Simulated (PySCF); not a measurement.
Isomers of C3H12OSi2, mass 120.043 u with the commonest isotopes. Theory: CAM-B3LYP/def2-SVPD in PySCF (dipole) on a GFN2-xTB geometry, gas phase. One conformer each, none proved a minimum here; rigid rotors.

**Question.** Order these by rotational constant C, largest first.
A. `[CH3:1][SiH2:2][CH2:3][CH2:4][O:5][SiH3:6]` with C1–Si2–C3–C4 -163°, Si2–C3–C4–O5 -40°, C3–C4–O5–Si6 -170°
B. `[CH3:1][SiH2:2][SiH2:3][CH2:4][CH2:5][OH:6]` with C1–Si2–Si3–C4 -92°, Si2–Si3–C4–C5 56°, Si3–C4–C5–O6 -56°, C4–C5–O6–H -62°
C. `[CH3:1][CH2:2][SiH2:3][CH2:4][O:5][SiH3:6]` with C1–C2–Si3–C4 179°, C2–Si3–C4–O5 -48°, Si3–C4–O5–Si6 -73°
D. `[CH3:1][SiH2:2][C@@H:3]([CH3:4])[O:5][SiH3:6]` with C1–Si2–C3–C4 178°, Si2–C3–O5–Si6 177°
E. `[CH3:1][CH2:2][CH2:3][SiH2:4][O:5][SiH3:6]` with C1–C2–C3–Si4 -64°, C2–C3–Si4–O5 -167°, C3–Si4–O5–Si6 -23°

**Answer.** B (1164 MHz), D (999.2 MHz), C (928.1 MHz), A (825.7 MHz), E (793.0 MHz).

**Question.** Order these by rotational constant A, largest first.
A. `[CH3:1][CH2:2][CH2:3][SiH2:4][O:5][SiH3:6]` with C1–C2–C3–Si4 -64°, C2–C3–Si4–O5 -167°, C3–Si4–O5–Si6 -23°
B. `[CH3:1][SiH2:2][SiH2:3][CH2:4][CH2:5][OH:6]` with C1–Si2–Si3–C4 -92°, Si2–Si3–C4–C5 56°, Si3–C4–C5–O6 -56°, C4–C5–O6–H -62°
C. `[CH3:1][SiH2:2][C@@H:3]([CH3:4])[O:5][SiH3:6]` with C1–Si2–C3–C4 178°, Si2–C3–O5–Si6 177°
D. `[CH3:1][SiH2:2][CH2:3][CH2:4][O:5][SiH3:6]` with C1–Si2–C3–C4 -163°, Si2–C3–C4–O5 -40°, C3–C4–O5–Si6 -170°
E. `[OH:1][CH2:2][CH2:3][SiH2:4][CH2:5][SiH3:6]` with H–O1–C2–C3 -58°, O1–C2–C3–Si4 69°, C2–C3–Si4–C5 87°, C3–Si4–C5–Si6 -57°
F. `[CH3:1][CH2:2][SiH2:3][CH2:4][O:5][SiH3:6]` with C1–C2–Si3–C4 179°, C2–Si3–C4–O5 -48°, Si3–C4–O5–Si6 -73°
G. `[CH3:1][SiH2:2][O:3][SiH:4]([CH3:5])[CH3:6]` with C1–Si2–O3–Si4 36°, Si2–O3–Si4–C5 133°

**Answer.** A (6763 MHz), D (6018 MHz), F (3832 MHz), G (3744 MHz), C (3362 MHz), E (2900 MHz), B (2756 MHz).

**Question.** Order these by dipole moment, largest first.
A. `[CH3:1][SiH2:2][SiH2:3][CH2:4][CH2:5][OH:6]` with C1–Si2–Si3–C4 -92°, Si2–Si3–C4–C5 56°, Si3–C4–C5–O6 -56°, C4–C5–O6–H -62°
B. `[CH3:1][CH2:2][SiH2:3][CH2:4][O:5][SiH3:6]` with C1–C2–Si3–C4 179°, C2–Si3–C4–O5 -48°, Si3–C4–O5–Si6 -73°
C. `[OH:1][CH2:2][CH2:3][SiH2:4][CH2:5][SiH3:6]` with H–O1–C2–C3 -58°, O1–C2–C3–Si4 69°, C2–C3–Si4–C5 87°, C3–Si4–C5–Si6 -57°
D. `[CH3:1][SiH2:2][CH2:3][CH2:4][O:5][SiH3:6]` with C1–Si2–C3–C4 -163°, Si2–C3–C4–O5 -40°, C3–C4–O5–Si6 -170°
E. `[CH3:1][SiH2:2][C@@H:3]([CH3:4])[O:5][SiH3:6]` with C1–Si2–C3–C4 178°, Si2–C3–O5–Si6 177°

**Answer.** C (2.21 D), A (1.71 D), D (1.29 D), E (0.97 D), B (0.71 D).

```
                 SMILES  point group  Ia (u·Å²)  Ib (u·Å²)  Ic (u·Å²)      κ  μa (D)  μb (D)  μc (D)
C[SiH2][C@@H](C)O[SiH3]           C1     150.31     390.25     505.80  -0.75    0.06    0.52    0.82
       CCC[SiH2]O[SiH3]           C1      74.73     602.63     637.28  -0.98    0.67    0.76    0.14
       OCC[SiH2]C[SiH3]           C1     174.30     409.75     509.32  -0.75    1.84    1.00    0.71
       C[SiH2][SiH2]CCO           C1     183.38     318.43     433.99  -0.47    1.58    0.27    0.59
       C[SiH2]CCO[SiH3]           C1      83.97     553.45     612.06  -0.97    0.16    1.27    0.18
       CC[SiH2]CO[SiH3]           C1     131.88     479.93     544.52  -0.91    0.63    0.25    0.23
      C[SiH2]O[SiH](C)C           C1     134.98     415.89     504.61  -0.84    0.08    0.79    0.37
```

Run times: 7 timed runs behind this (TDDFT CAM-B3LYP/def2-SVPD; inputs of 18 atoms) took 37 s to 2.1 min of wall time each (median 87 s), on one thread of various Arm Neoverse processors (where recorded). Some hosts were shared with other jobs, which can slow a run.
